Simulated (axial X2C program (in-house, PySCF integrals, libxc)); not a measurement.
Spin–orbit effects down a group: molecules with Na, PBE0

Computed with an in-house relativistic program for diatomic molecules, spin-free (one-electron X2C) or two-component (2c: spin–orbit coupling with atomic mean-field Coulomb and Gaunt terms, which also bring small scalar terms), in Dyall basis sets with cores contracted in-house; open shells are unrestricted.

Basis sets: Cs dyall-cv3z, Fr dyall-cv3z, K dyall-cv3z, Li dyall-cv3z, Na dyall-cv3z, Rb dyall-cv3z.

```json
{"molecule": "LiNa", "spin-free state": "M_S = 0, Λ = 0", "Re (Å)": "2.919", "ωe (cm⁻¹)": "253.7", "De (eV)": "0.75", "2c state": "Ω = 0", "Re 2c (Å)": "2.919", "ωe 2c (cm⁻¹)": "253.7", "De 2c (eV)": "0.75"}
{"molecule": "NaK", "spin-free state": "M_S = 0, Λ = 0", "Re (Å)": "3.537", "ωe (cm⁻¹)": "123.8", "De (eV)": "0.60", "2c state": "Ω = 0", "Re 2c (Å)": "3.537", "ωe 2c (cm⁻¹)": "123.8", "De 2c (eV)": "0.60"}
{"molecule": "NaRb", "spin-free state": "M_S = 0, Λ = 0", "Re (Å)": "3.682", "ωe (cm⁻¹)": "106.7", "De (eV)": "0.58", "2c state": "Ω = 0", "Re 2c (Å)": "3.682", "ωe 2c (cm⁻¹)": "106.7", "De 2c (eV)": "0.58"}
{"molecule": "NaCs", "spin-free state": "M_S = 0, Λ = 0", "Re (Å)": "3.898", "ωe (cm⁻¹)": "98.2", "De (eV)": "0.58", "2c state": "Ω = 0", "Re 2c (Å)": "3.896", "ωe 2c (cm⁻¹)": "98.2", "De 2c (eV)": "0.58"}
{"molecule": "NaFr", "spin-free state": "M_S = 0, Λ = 0", "Re (Å)": "3.888", "ωe (cm⁻¹)": "95.5", "De (eV)": "0.55", "2c state": "Ω = 0", "Re 2c (Å)": "3.878", "ωe 2c (cm⁻¹)": "96.3", "De 2c (eV)": "0.56"}
```

Each entry is the lowest single determinant of a limited PBE0 search at one distance. De goes to single-determinant-based atoms at the same level (for ions the charge split of lowest energy) and is withheld (n/a) where an atom does not fit its ground term or J level. Main or longest-lived isotopes.

Cost: 10 timed runs behind this (inputs of 2 atoms) took 0.84 to 6.4 s of wall time each (median 2.7 s), on 1 to 2 threads of various AMD EPYC, Arm Neoverse and Intel Xeon processors. The hosts were shared with other jobs, which can slow a run.
